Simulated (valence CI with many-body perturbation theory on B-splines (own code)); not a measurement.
**Valence orbitals of Og55+**

Method: relativistic CI+MBPT: three valence electrons over a frozen Dirac-Fock core [Kr] 4d10 4f14, a basis of 11 s, 11 p, 10 d, 8 f, 5 g, 2 h functions for each j, with the one-electron correlation potential Σ1 (screened to all orders), the two-electron term Σ2, the three-electron term Σ3, Breit, model QED; selected single and double excitations, second order for the rest, scaled by the run's own slope (own B-spline code, finite nucleus).

No measured spectrum was set against this ion. As an estimate, large intervals hold to a few tenths of a per cent, small ones and those within an open d or f shell to about a per cent. The list stops below the first excitations out of the core. The start configuration was taken from a lighter ion of the sequence.

These are the spectroscopic orbitals of the CI (the correlating ones are not listed), shaped by the core and the other valence electrons. h is the expectation value of the core's Dirac-Fock operator, without the valence repulsion; Σ1 is computed up to l = 3 at one energy for each symmetry, that of its lowest orbital but kept below the first core excitation, so for empty shells it is not the orbital's own correlation shift; Breit and QED include the response of the core.

```tsv
Orbital	h (hartree)	Σ1 (cm⁻¹)	Breit (cm⁻¹)	QED (cm⁻¹)	⟨r⟩ (bohr)
5s1/2	-116.68	-30402	37052	23743	0.3805
6s1/2	-72.548	-10932	17174	11304	0.6114
7s1/2	-49.625	-5396	9306	6293	0.8950
8s1/2	-36.106	-3126	5701	3881	1.231
9s1/2	-27.453	-1991	3750	2563	1.621
10s1/2	-21.578	-1352	2600	1781	2.064
5p1/2	-112.04	-32074	56170	6254	0.3808
6p1/2	-70.136	-11523	26302	2982	0.6178
7p1/2	-48.222	-5763	14178	1686	0.9058
8p1/2	-35.22	-3362	8767	1047	1.247
9p1/2	-26.859	-2152	5804	696	1.642
10p1/2	-21.161	-1466	4043	485	2.090
5p3/2	-97.105	-20398	20507	6126	0.4425
6p3/2	-62.707	-8404	10231	3107	0.6931
7p3/2	-43.947	-4464	7169	1813	0.9958
8p3/2	-32.531	-2696	4535	1151	1.352
9p3/2	-25.056	-1765	3052	776	1.762
10p3/2	-19.894	-1223	2153	548	2.225
5d3/2	-90.033	-19647	18632	-486	0.4453
6d3/2	-58.937	-8533	9564	-224	0.7055
7d3/2	-41.704	-4663	5655	-124	1.018
8d3/2	-31.089	-2866	3620	-76.4	1.383
9d3/2	-24.076	-1898	2457	-50.5	1.802
5d5/2	-87.622	-17716	12676	395	0.4592
6d5/2	-57.678	-7826	6486	227	0.7220
7d5/2	-40.958	-4301	3940	141	1.037
8d5/2	-30.609	-2652	2516	93.4	1.405
9d5/2	-23.749	-1761	1707	64.8	1.827
5f5/2	-79.135	-17158	7754	-997	0.4563
6f5/2	-53.247	-7645	4193	-529	0.7309
7f5/2	-38.336	-4224	2495	-317	1.058
8f5/2	-28.925	-2618	1615	-205	1.438
5f7/2	-78.427	-16100	4446	-516	0.4616
6f7/2	-52.861	-7124	2272	-268	0.7372
7f7/2	-38.1	-3925	1339	-158	1.065
8f7/2	-28.77	-2431	853	-102	1.446
5g7/2	-70.373		2629	-334	0.4413
6g7/2	-48.86		1333	-220	0.7281
7g7/2	-35.764		743	-143	1.067
5g9/2	-70.217		721	-170	0.4434
6g9/2	-48.744		326	-116	0.7309
7g9/2	-35.684		173	-75.5	1.070
6h9/2	-46.973				0.6839
6h11/2	-46.928				0.6850
```

Among the shells of the start configuration 5s2 5p1, Σ1 is largest in size for 5p1/2, where it is 0.13 % of h.

Lowest root of each symmetry, sizes in configuration state functions:

| J | Parity | Roots | Reference | Variational | Second order | Change by selected CI (cm⁻¹) | Change by second order (cm⁻¹) |
| --- | --- | --- | --- | --- | --- | --- | --- |
| 1/2 | even | 2 | 74 | 3693 | 5245 | -4350 | 0 |
| 1/2 | odd | 1 | 70 | 1894 | 4779 | -4208 | -1 |
| 3/2 | odd | 1 | 118 | 3095 | 12433 | -3596 | -3 |

The run behind this took 98 s (wall time) on one thread of Arm Neoverse V1. The host was shared with other jobs.
